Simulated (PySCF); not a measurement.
**Energy profile**

The step: SiH₄ + CO₂ → CH₄O₂Si ([O][CH][O][SiH3]); bonds formed: Si1–O6, H2–C7; bonds broken: Si1–H2 (atoms numbered as in the saddle structure below).

| atom | x (Å) | y (Å) | z (Å) |
| --- | --- | --- | --- |
| Si1 | -0.5674 | -0.5101 | -0.5233 |
| H2 | 0.8015 | 0.4328 | -0.4501 |
| H3 | -0.2572 | -0.6482 | -1.9850 |
| H4 | -1.8656 | 0.1918 | -0.4681 |
| H5 | -0.4554 | -1.8753 | 0.0283 |
| O6 | -0.1907 | 0.2057 | 1.3721 |
| C7 | 0.8030 | 0.7614 | 0.9026 |
| O8 | 1.7317 | 1.4419 | 1.1235 |

Electronic energies by CCSD(T) at an estimated basis limit (MP2 extrapolated from triple and quadruple zeta, plus CCSD(T) − MP2 in triple zeta), on PBE0-D4/def2-TZVP structures; CH$_{4}$O$_{2}$Si, closed shell; no counterpoise correction. PySCF 2.14 with density fitting (its default auxiliary sets; JK sets also for MP2 and CCSD(T)); basis: def2-TZVPP and def2-QZVPP; cores frozen in the correlated methods. Extrapolation: Hartree–Fock as exp(−7.88 √X), correlation as X^−2.97.

**Question.** Give the profile in eV, counted from the separated reactants. (To be estimated.)

**Answer.** Computed:
| point | eV |
| --- | --- |
| separated: SiH$_{4}$ (Si1, H2, H3, H4, H5; singlet) + CO$_{2}$ (linked as [O][C][O]; O6, C7, O8; singlet) | 0.000 |
| start structure | -0.047 |
| saddle | 1.835 |
| end structure | -0.548 |

T1 diagnostic: at most 0.020.

For scale, one of the runs: CCSD(T)/def2-TZVPP, 191 basis functions, launched by `OMP_NUM_THREADS=4 python run.py`. The run took 5.6 min on 4 CPU threads of an Arm Neoverse V2 (shared host), with 2.2 GiB of host memory at its peak.
